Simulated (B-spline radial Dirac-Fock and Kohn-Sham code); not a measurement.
## Cross section and asymmetry of the 6p3/2 subshell of Og

System: atomic oganesson in the configuration [Rn] 5f14 6d10 7s2 7p6 (predicted ground configuration). The computed 6p3/2 threshold is 110.5 eV; without correlation, outer thresholds are uncertain by 1 to 2 eV.

Model: Dirac-Hartree-Slater photoionisation with all multipoles and Dirac-Fock thresholds. Program: a radial finite-basis atomic code. Interchannel coupling and autoionising resonances are not included, so magnitudes near threshold are approximate.

```tsv
kinetic energy (eV)	σ (Mb)	β
1.5	1.31	-0.10
2.3	1.32	0.20
3.7	1.30	0.55
5.7	1.25	0.90
9.0	1.14	1.17
14.0	0.968	1.31
21.9	0.774	1.31
34.2	0.583	1.15
53.5	0.412	0.79
83.7	0.272	0.24
130.9	0.176	-0.30
204.6	0.116	-0.59
319.9	0.0767	-0.53
```

The cross section shows no minimum in this range. Its largest value, 1.32 Mb, lies 2 eV above threshold. β ranges from -0.60 (at 255.8 eV) to 1.33.
